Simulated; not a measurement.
A set of 12 reactions (hydrogenolysis), with CCSD(T)/CBS values in kJ/mol:

| reaction | ΔE |
| --- | --- |
| `CO[SiH2]CC[Si](F)(F)F` + H₂ → `C[Si](F)(F)F` + `CO[SiH2]C` | -83.1 |
| `CO/C=C/N` + H₂ → `C=COC` + NH₃ | -95.8 |
| `ClC[TeH]` + H₂ → H₂Te + `CCl` | -63.1 |
| `CB[CH](F)[AlH2]` + H₂ → `CB[CH2][AlH2]` + H–F | -147.7 |
| `CC(=O)C(C)(C)C(C)C` + H₂ → `CC(=O)C(C)C` + `CCC` | -52.6 |
| `[F][Ge]([F])([F])[Cl]` + H₂ → `[F][GeH]([F])[Cl]` + H–F | 26.7 |
| `[CH3][AlH][SnH2][OH]` + H₂ → `[OH][SnH2][AlH2]` + CH₄ | -16.1 |
| `N=C([SeH])[SiH2]Cl` + H₂ → `N=C[SeH]` + `[SiH3]Cl` | -13.1 |
| `C[O][In]([OH])[SH]` + H₂ → `[OH][InH][SH]` + CH₃OH | 0.4 |
| `C[N](C)[Mg][SH]` + H₂ → `[MgH][SH]` + `CNC` | 31.4 |
| `C[SiH2]O[SiH2]N` + H₂ → `N[SiH2]O[SiH3]` + CH₄ | -17.3 |
| `[SiH3]C[AsH2]` + H₂ → `[AsH3]` + `C[SiH3]` | -47.1 |

Isolated molecules relaxed with PBE0-D4/def2-TZVP; ΔE leaves out vibrations. CCSD(T)/CBS is the MP2 limit (def2-TZVPP, def2-QZVPP) plus CCSD(T) − MP2 in def2-TZVPP, frozen cores. This one scheme is used for every species. DFT in def2-TZVPP. B3LYP here is the variant with VWN-RPA as its local correlation; programs differ in this. Elements past krypton have def2 core potentials. For As, Ge, In, Mg, Se, Sn, Te outer-core shells are correlated without core-valence functions, which leaves a few kJ/mol of doubt a bond. Scalar relativity is left out up to krypton. Each species was taken in one conformer, which may not be the lowest.

**Question.** Give the mean, mean absolute and largest difference (level minus CCSD(T)/CBS, kJ/mol) for: PBE-D4, r2SCAN-D4, PBE0-D4, B2PLYP, PBE, PBE0, B3LYP, HF/def2-TZVPP, CCSD/def2-TZVPP, CCSD(T)/def2-TZVPP, HF/def2-QZVPP, SCS-MP2/def2-QZVPP, MP2/CBS(def2), CCSD/CBS(def2). (Best estimate.)

**Answer.** Computed: 
| level | mean | mean absolute | largest |
| --- | --- | --- | --- |
| PBE-D4 | 3.2 | 7.1 | 31.2 |
| r2SCAN-D4 | 1.8 | 6.4 | 22.8 |
| PBE0-D4 | -2.9 | 6.9 | -15.4 |
| B2PLYP | -7.1 | 8.3 | -23.3 |
| PBE | -3.9 | 10.3 | 28.0 |
| PBE0 | -9.3 | 12.0 | -27.5 |
| B3LYP | -13.4 | 14.5 | -43.1 |
| HF/def2-TZVPP | -30.0 | 30.7 | -59.0 |
| CCSD/def2-TZVPP | -7.9 | 8.5 | -14.2 |
| CCSD(T)/def2-TZVPP | -1.8 | 3.4 | -7.4 |
| HF/def2-QZVPP | -29.7 | 30.7 | -59.5 |
| SCS-MP2/def2-QZVPP | -0.8 | 3.0 | -7.5 |
| MP2/CBS(def2) | 5.5 | 6.7 | 11.5 |
| CCSD/CBS(def2) | -6.0 | 6.0 | -10.6 |

The largest T1 diagnostic in the set is 0.016, for `C[O][In]([OH])[SH]` (customary mark 0.02).

CCSD(T)/CBS is a level of theory with its own doubt, and the functionals carry their triple-zeta basis error, so these figures describe this set and don't rank the functionals.

Wall-clock times of runs on species here (2 to 25 atoms): PBE-D4/def2-TZVPP single point (35 runs), 0.1 to 15 s each on 2 to 4 threads, plus one NVIDIA H100 GPU for 3 of the runs; r2SCAN-D4/def2-TZVPP single point (35 runs), 0.2 to 15 s each on 2 to 4 threads, plus one NVIDIA H100 GPU for 3 of the runs; PBE0-D4/def2-TZVP relaxation (35 runs), 0.15 s to 2.5 min each on 2 to 4 threads, plus one NVIDIA H100 GPU for 4 of the runs; PBE0-D4/def2-TZVP vibrational analysis (26 runs), 0.15 s to 3.5 min each on 2 to 4 threads. They ran on various AMD EPYC and Arm Neoverse processors (where recorded). Some hosts and some GPUs were shared, and the program was a development build.
